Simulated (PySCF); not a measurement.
Compound: C6H8FO (doublet state).
Geometry (GFN2-xTB, Å), atoms numbered from 1 in this order:
```
atom  x, y, z in Å
C1     2.3925   -0.2961    0.6776
C2     1.1007   -0.1594    0.2556
C3     0.1586   -1.1640    0.1261
C4    -1.1484   -0.6488   -0.3691
O5    -2.2302   -1.2300    0.3153
C6    -1.0148    0.8778   -0.1663
F7    -1.6646    1.5704   -1.1674
C8     0.4884    1.1583   -0.1627
H9     2.7801   -1.2572    0.9610
H10    3.0517    0.5496    0.7454
H11    0.3060   -2.2015    0.3556
H12   -1.2448   -0.8430   -1.4549
H13   -3.0545   -0.9121   -0.0694
H14   -1.4949    1.1713    0.7743
H15    0.8047    1.4145   -1.1768
H16    0.7617    1.9791    0.4985
```

The hyperfine couplings belong to this conformer and change with its torsions.

The species is `C=C1[CH][C@@H](O)[C@H](F)C1` [radical].

Computed with UKS B3LYP, pcH-1 on C F H O, non-relativistic, mean-field spin-orbit, GIAO in PySCF 2.14.0. Isolated species at its GFN2-xTB geometry (one conformer only). A GFN2-xTB geometry isn't a minimum of the functional, and hyperfine couplings can be far from their values at a DFT geometry. No stability test was run, so a lower SCF solution isn't excluded. ⟨S²⟩ is 0.776 where a pure state has 0.75.

Question: Break the g tensor into its mass correction, gauge correction and orbital-Zeeman/spin–orbit terms.

Answer: 
| Δg (ppm) | 1 | 2 | 3 |
| --- | --- | --- | --- |
| relativistic mass correction | -141 | -141 | -141 |
| gauge correction | 5 | 30 | 37 |
| orbital Zeeman/spin–orbit | 6 | 489 | 582 |
| total | -130 | 379 | 478 |

So g = 2.00219, 2.00270, 2.00280 and g_iso = 2.00256; the tensor is rhombic: the two nearest values differ by 16 % of g3 − g1. Axes: g2 points within 10° of the C3–H11 bond.

Question: At 9.457 GHz, how far is the centre of the isotropic spectrum from where a free electron (g = 2.002319) resonates?

Answer: B = hν/(g μB) with μB/h = 13.99624 MHz/mT gives 337.45 mT for the free electron and 337.41 mT at g_iso, 0.04 mT lower.

Question: What effective moment and Curie constant follow for a powder?

Answer: With the mean of g² = 4.0103 and S(S+1) = 0.75: μ_eff = √(⟨g²⟩S(S+1)) = 1.734 μB and χT = 0.12505·⟨g²⟩·S(S+1) = 0.376 cm³ K/mol (cgs; spin-Hamiltonian part alone).

Question: In a frozen sample, at which fields do the three g values resonate at 9.5, 34, 94 and 263 GHz (hyperfine left aside), and which band first spreads them over more than twice a line width of 0.5 mT?

Answer: 
```tsv
band	GHz	B(g3) mT	B(g2) mT	B(g1) mT	spread mT
X	9.5	338.90	338.92	339.01	0.10
Q	34.0	1212.91	1212.98	1213.28	0.37
W	94.0	3353.35	3353.52	3354.37	1.02
J	263.0	9382.25	9382.72	9385.10	2.85
```

The spread grows in proportion to the frequency. W band is the first where it exceeds 1.0 mT.

Largest spin populations (Mulliken): C1 (+0.68), C3 (+0.65) and C2 (-0.26). The positive populations add up to 1.40 and the negative ones to -0.40, together 2S = 1. The angles at C1 add up to 360.0°, so it is planar; its axial dipolar tensor and the negative couplings of its protons fit spin in a p orbital normal to that plane.

The HOMO–LUMO gaps are 6.15 eV among the α and 4.97 eV among the β orbitals.

Run time: the PySCF run behind this (16 atoms in its input) needed 83 s on one thread of Arm Neoverse V1, with a peak memory of 0.97 GiB. The host was shared, so the time is rough.
